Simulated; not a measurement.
Results of a calculation; reference values are marked as such.
All-electron atom: the rutherfordium ion Rf3+ in [Rn] 5f14 7s1. Level of theory: scalar-relativistic Kohn-Sham, r2SCAN, spin-polarised, spherical densities, finite nucleus; open shells are filled with parallel spins first (spin-orbit coupling, left out, can overturn this in heavy ions); meta-GGA in the generalised Kohn-Sham scheme; Fermi nuclear charge, rms radius 5.95 fm (estimated from 0.836 A^(1/3) + 0.57 fm) (a radial shooting solver on a logarithmic mesh with Libxc functionals).

Normalised radial functions P(r) = r R(r), r in bohr:

```
   r/bohr * 5f down (the largest magnitude, 1.1, reaches the edge; | marks zero)
0.0007684                             *
 0.001222                             *
 0.001959                             *
 0.003116                             *
 0.004956                             *
 0.007882                             *
  0.01264                             *
   0.0201                             *
  0.03196                             *
  0.05083                             | *
   0.0815                             |    *
   0.1296                             |           *
   0.2061                             |              *
   0.3278                             | *
   0.5256        *                    |
   0.8359  *                          |
    1.329             *               |
    2.114                        *    |
     3.39                            *|
    5.391                             *
    8.575                             *
```

5f down: eigenvalue -46.327 eV, 1 radial node at r = 0.344 bohr, <r> = 0.930 bohr, 90 % of the charge inside 1.45 bohr.

The run behind this took 0.31 s on one thread (processor not recorded).
